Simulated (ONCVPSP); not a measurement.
## Building the ONCV potential for lutetium (PBE, scalar-relativistic).

Input for ONCVPSP 4.0.1:

```
# ATOM AND REFERENCE CONFIGURATION
# atsym  z   nc   nv     iexc    psfile
  Lu 71.00   11    3        4      upf
#
#   n    l    f
    1    0    2.00
    2    0    2.00
    2    1    6.00
    3    0    2.00
    3    1    6.00
    3    2   10.00
    4    0    2.00
    4    1    6.00
    4    2   10.00
    5    0    2.00
    5    1    6.00
    4    3   14.00
    5    2    1.50
    6    0    1.50
#
# PSEUDOPOTENTIAL AND OPTIMIZATION
# lmax
    3
#
#   l,   rc,      ep,       ncon, nbas, qcut
    0    2.60    0.00    3    8    2.10
    1    2.70    0.05    4    9    3.10
    2    3.10    0.00    3    8    4.70
    3    1.15    0.00    4    9   12.50
#
# LOCAL POTENTIAL
# lloc, lpopt,  rc(5),   dvloc0
    4    5    0.80    0.00
#
# VANDERBILT-KLEINMAN-BYLANDER PROJECTORs
# l, nproj, debl
    0    1    2.80
    1    2    3.90
    2    2    3.50
    3    1    0.90
#
# MODEL CORE CHARGE
# icmod, fcfact, rcfact
    1    0.20    0.00
#
# LOG DERIVATIVE ANALYSIS
# epsh1, epsh2, depsh
   -2.00    5.00    0.02
#
# OUTPUT GRID
# rlmax, drl
    6.00    0.01
#
# TEST CONFIGURATIONS
# ncnf
    4
# nvcnf
#   n    l    f
    3
    4    3   14.00
    5    2    1.00
    6    0    2.00
#
    3
    4    3   14.00
    5    2    1.00
    6    0    1.00
#
    3
    4    3   14.00
    5    2    1.00
    6    0    0.00
#
    4
    4    3   14.00
    5    2    1.00
    6    0    1.00
    6    1    1.00
#
```

Command:

```bash
oncvpsp.x < Lu.dat > Lu.out
```

Resulting log (shortened: citation, most of the input echo, consistency checks and plot data are left out):

```
ONCVPSP  (Optimized Norm-Conservinng Vanderbilt PSeudopotential)
scalar-relativistic version 4.0.1

#   n    l    f        energy (Ha)
    1    0    2.00    -2.3242502E+03
    2    0    2.00    -3.9562296E+02
    2    1    6.00    -3.4800813E+02
    3    0    2.00    -8.9642934E+01
    3    1    6.00    -7.5356912E+01
    3    2   10.00    -5.8218806E+01
    4    0    2.00    -1.7830337E+01
    4    1    6.00    -1.3143623E+01
    4    2   10.00    -7.0333288E+00
    5    0    2.00    -2.2232842E+00
    5    1    6.00    -1.1446943E+00
    4    3   14.00    -3.3402816E-01
    5    2    1.50    -5.5371957E-02
    6    0    1.50    -1.6614316E-01

Reference configufation results
  iterations    32
  all-electron total energy (Ha)   -1.45632899D+04

Begin loop to  construct optimized pseudo wave functions
and semi-local pseudopoentials for all angular momenta

Calculating optimized projector #   1

 for l=   0

    Fraction of norm inside rc  0.202233
    Optimizing pswf for qcut=   2.09 a_B^-1,  ecut=   2.19 Ha
    Residual kinetic energy error=  1.26D-03 Ha

    Energy error per electron        Cutoff
         Ha          eV             Ha
         0.01000     0.27211        1.29
         0.00100     0.02721        2.53
         0.00010     0.00272       10.57
         0.00001     0.00027       27.07

   Wellstate for l =  1  n =  6
     eigenvalue =   0.0500
     asymptotic potential =   0.5500
     half-point radius =  5.7613

   Wellstate for l =  1  n =  9
     eigenvalue =   3.9500
     asymptotic potential =   4.4500
     half-point radius =  4.6010

Calculating optimized projector #   1

 for l=   1

    Fraction of norm inside rc  0.150490
    Optimizing pswf for qcut=   3.10 a_B^-1,  ecut=   4.82 Ha
    Residual kinetic energy error=  1.80D-03 Ha

    Energy error per electron        Cutoff
         Ha          eV             Ha
         0.01000     0.27211        1.18
         0.00100     0.02721        8.89
         0.00010     0.00272       35.12
         0.00001     0.00027       45.73

Calculating optimized projector #   2

 for l=   1

    Fraction of norm inside rc  0.147208
    Optimizing pswf for qcut=   3.10 a_B^-1,  ecut=   4.82 Ha
    Residual kinetic energy error=  1.08D-01 Ha

    Energy error per electron        Cutoff
         Ha          eV             Ha
         0.01000     0.27211       22.45
         0.00100     0.02721       46.78
         0.00010     0.00272       59.47
         0.00001     0.00027       89.32

   Wellstate for l =  2  n =  9
     eigenvalue =   3.4446
     asymptotic potential =   3.9446
     half-point radius =  5.3699

Calculating optimized projector #   1

 for l=   2

    Fraction of norm inside rc  0.610673
    Optimizing pswf for qcut=   4.70 a_B^-1,  ecut=  11.03 Ha
    Residual kinetic energy error=  5.24D-07 Ha

    Energy error per electron        Cutoff
         Ha          eV             Ha
         0.01000     0.27211        5.48
         0.00100     0.02721        7.24
         0.00010     0.00272        8.58
         0.00001     0.00027        9.70

Calculating optimized projector #   2

 for l=   2

    Fraction of norm inside rc  0.169203
    Optimizing pswf for qcut=   4.70 a_B^-1,  ecut=  11.03 Ha
    Residual kinetic energy error=  3.46D-04 Ha

    Energy error per electron        Cutoff
         Ha          eV             Ha
         0.01000     0.27211        8.23
         0.00100     0.02721       10.31
         0.00010     0.00272       19.63
         0.00001     0.00027       44.86

Calculating optimized projector #   1

 for l=   3

    Fraction of norm inside rc  0.871914
    Optimizing pswf for qcut=  12.50 a_B^-1,  ecut=  78.08 Ha
    Residual kinetic energy error=  2.47D-03 Ha

    Energy error per electron        Cutoff
         Ha          eV             Ha
         0.01000     0.27211       71.50
         0.00100     0.02721      129.86
         0.00010     0.00272      265.36
         0.00001     0.00027      402.75

Construct Vanderbilt / Kleinmman-Bylander projectors

B matrix Hermiticity error, ll=   1
   1   2    1.4251E-04

  Orthonormal projector coefficients  9.9797E+00  1.4032E+00

B matrix Hermiticity error, ll=   2
   1   2   -1.1972E-04

  Orthonormal projector coefficients  7.6607E+00 -6.9591E-01

Model core correction analysis
  based on d2Exc/dn_idn_j

d2excae - all-electron derivatives

   -2.127571D-02   -2.122934D-03   -9.067486D-04
   -2.150327D-03   -1.125477D-02   -7.423345D-03
   -9.601228D-04   -8.253955D-03   -8.240927D-03

d2excps - pseudofunction derivatives with no core correction

   -4.135042D-02   -3.570182D-03   -6.886419D-04
   -3.602163D-03   -1.976450D-02   -1.127123D-02
   -7.515981D-04   -1.225169D-02   -1.126220D-02

rms 2nd derivative error    7.598385E-03

Polynomial model core charge

d2excps - pseudofunction derivatives with core correction

   -4.026917D-02   -2.633667D-03   -5.232586D-04
   -2.660990D-03   -1.404949D-02   -8.602480D-03
   -5.765870D-04   -9.433267D-03   -8.774952D-03

rms 2nd derivative error    6.432938E-03

Pseudoatom total energy -128.818942

Diagnostic tests using Vanderbilt-Kleinman-Bylander pseudopotentials
  1 or more projectors used as specified by nproj input data

   l    rcore       rmatch      e in        delta e   norm test  slope test

   0   2.6012634   2.6802434  -0.1661432   0.0000099   1.0000328   0.9998077

   1   2.7125029   2.7948603   0.0500000   0.0000015   1.0000582   1.0000582
   1   2.7125029   2.7948603   3.9500000   0.0000727   1.0001476   1.0001476

   2   3.1126032   3.2071086  -0.0553720  -0.0000041   0.9999913   0.9999324
   2   3.1126032   3.2071086   3.4446280   0.0002521   0.9998216   0.9998216

   3   1.1530787   1.1880887  -0.3340282  -0.0000023   1.0000022   0.9999963

 Testing for bound ghosts
   n   l    E NL Schr. Eq   E Basis Diag.   E Cutoff

       0                      -23.736151     27.44  WARNING - GHOST(-)
       0                       -4.449797     27.44  WARNING - GHOST(-)
   1   0       -0.166133       -0.160433     27.44

       1                       -8.591542     53.20  WARNING - GHOST(-)
   2   1       -0.048408       -0.022793     53.20

   3   2       -0.055376       -0.053710     35.52

   4   3       -0.334030       -0.332264    292.71

 Testing for highly-localized positive-energy ghosts
       l    <radius>/rc     E Basis Diag.   E Cutoff

       1        0.983508        3.318362     53.20  WARNING - GHOST(+)

       2        0.228188        3.841071     35.52  WARNING - GHOST(+)

Test configuration 0

   n   l     f        eae           eps        diff
   1   0  2.0000-2324.25017132
   2   0  2.0000 -395.62296279
   2   1  6.0000 -348.00812637
   3   0  2.0000  -89.64293407
   3   1  6.0000  -75.35691181
   3   2 10.0000  -58.21880642
   4   0  2.0000  -17.83033703
   4   1  6.0000  -13.14362325
   4   2 10.0000   -7.03332881
   5   0  2.0000   -2.22328423
   5   1  6.0000   -1.14469433
   4   3 14.0000   -0.33402816   -0.33403049   -2.32D-06
   5   2  1.5000   -0.05537196   -0.05537601   -4.05D-06
   6   0  1.5000   -0.16614316   -0.16613331    9.86D-06

    Total energies and differences
      AE_ref= -1.45632899D+04  AE_tst= -1.45632899D+04  dif=  0.00D+00
      PS_ref= -1.28818942D+02  PS_tst= -1.28818942D+02  dif=  2.27D-13
      PSP excitation error= -2.27D-13

Test configuration 1

   n   l     f        eae           eps        diff
   1   0  2.0000-2324.26820613
   2   0  2.0000 -395.64221708
   2   1  6.0000 -348.02734846
   3   0  2.0000  -89.66179606
   3   1  6.0000  -75.37577554
   3   2 10.0000  -58.23778677
   4   0  2.0000  -17.84942303
   4   1  6.0000  -13.16281919
   4   2 10.0000   -7.05274527
   5   0  2.0000   -2.24388440
   5   1  6.0000   -1.16354316
   4   3 14.0000   -0.35366993   -0.35755661   -3.89D-03
   5   2  1.0000   -0.06429442   -0.06423311    6.13D-05
   6   0  2.0000   -0.17122821   -0.17126804   -3.98D-05

    Total energies and differences
      AE_ref= -1.45632899D+04  AE_tst= -1.45633443D+04  dif= -5.44D-02
      PS_ref= -1.28818942D+02  PS_tst= -1.28873436D+02  dif= -5.45D-02
      PSP excitation error=  9.43D-05

Test configuration 2

   n   l     f        eae           eps        diff
   1   0  2.0000-2324.51635311
   2   0  2.0000 -395.88900639
   2   1  6.0000 -348.27421229
   3   0  2.0000  -89.90819034
   3   1  6.0000  -75.62217856
   3   2 10.0000  -58.48417305
   4   0  2.0000  -18.09594391
   4   1  6.0000  -13.40936529
   4   2 10.0000   -7.29926503
   5   0  2.0000   -2.49061525
   5   1  6.0000   -1.41031480
   4   3 14.0000   -0.60010037   -0.60206322   -1.96D-03
   5   2  1.0000   -0.28920603   -0.28936094   -1.55D-04
   6   0  1.0000   -0.37522948   -0.37538328   -1.54D-04

    Total energies and differences
      AE_ref= -1.45632899D+04  AE_tst= -1.45630736D+04  dif=  2.16D-01
      PS_ref= -1.28818942D+02  PS_tst= -1.28602603D+02  dif=  2.16D-01
      PSP excitation error= -3.01D-05

Test configuration 3

psatom: WARNING lschvkbb convergence error n,l,iter=   3   2   4
ea(ii),et,emin,emax -6.054560E-02 -6.660016E-02 -6.660016E-02 -6.660016E-02
run_config: WARNING for fully non-local PS atom, stg. 1
 WARNING no output for configuration 4

Test configuration 4

   n   l     f        eae           eps        diff
   1   0  2.0000-2324.32215671
   2   0  2.0000 -395.69552332
   2   1  6.0000 -348.08066264
   3   0  2.0000  -89.71490976
   3   1  6.0000  -75.42889021
   3   2 10.0000  -58.29090523
   4   0  2.0000  -17.90271175
   4   1  6.0000  -13.21613482
   4   2 10.0000   -7.10606703
   5   0  2.0000   -2.29781486
   5   1  6.0000   -1.21709715
   4   3 14.0000   -0.40699771   -0.41211770   -5.12D-03
   5   2  1.0000   -0.10452244   -0.10514606   -6.24D-04
   6   0  1.0000   -0.20226308   -0.20249677   -2.34D-04
   6   1  1.0000   -0.07282801   -0.07278033    4.77D-05

    Total energies and differences
      AE_ref= -1.45632899D+04  AE_tst= -1.45632186D+04  dif=  7.13D-02
      PS_ref= -1.28818942D+02  PS_tst= -1.28747593D+02  dif=  7.13D-02
      PSP excitation error= -7.55D-05
```

Note: ghosts flagged at negative energy: s at -645.9 eV, s at -121.1 eV, p at -233.8 eV; GHOST(+) flagged for p at 90.3 eV, d at 104.5 eV. A true bound ghost makes a file unfit for plane-wave use.

The run took about 7.9 s on one core of a shared server CPU.
